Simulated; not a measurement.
Values are calculated unless marked as measured or tabulated.
Rg I, configuration [Rn] 5f14 6d10 7s1 (a chosen configuration; the ground configuration is not known). Code: a radial shooting solver on a logarithmic mesh with Libxc functionals. Model: Dirac Kohn-Sham, LDA (Slater exchange, Perdew-Wang correlation), spin-unpolarised, spherical densities, point nucleus.

Unscreened Slater integrals over Kohn-Sham orbitals (eV). Large and small components are both included.

integral,value
"F0(6d5/2,6d5/2)",12.748
"F2(6d5/2,6d5/2)",6.5647
"F4(6d5/2,6d5/2)",4.3222
"F0(6d5/2,6d3/2)",13.344
"F2(6d5/2,6d3/2)",6.8768
"G2(6d5/2,6d3/2)",6.8325
"G4(6d5/2,6d3/2)",4.5177
"F0(6d5/2,7s1/2)",10.713
"G2(6d5/2,7s1/2)",4.1255
"F0(6d5/2,6p3/2)",15.031
"F2(6d5/2,6p3/2)",7.1615
"G1(6d5/2,6p3/2)",8.0833
"G3(6d5/2,6p3/2)",5.0439
"F0(6d3/2,6d3/2)",14.033
"F2(6d3/2,6d3/2)",7.3125
"F0(6d3/2,7s1/2)",11.024
"G2(6d3/2,7s1/2)",3.6764
"F0(6d3/2,6p3/2)",16.043
"F2(6d3/2,6p3/2)",8.0247
"G1(6d3/2,6p3/2)",9.5859
"G3(6d3/2,6p3/2)",5.9778
"F0(7s1/2,7s1/2)",9.6269
"F0(7s1/2,6p3/2)",11.775
"G1(7s1/2,6p3/2)",1.6719
"F0(6p3/2,6p3/2)",19.335
"F2(6p3/2,6p3/2)",10.567

Timing: the run behind this took 0.26 s of wall time on one thread (processor not recorded).
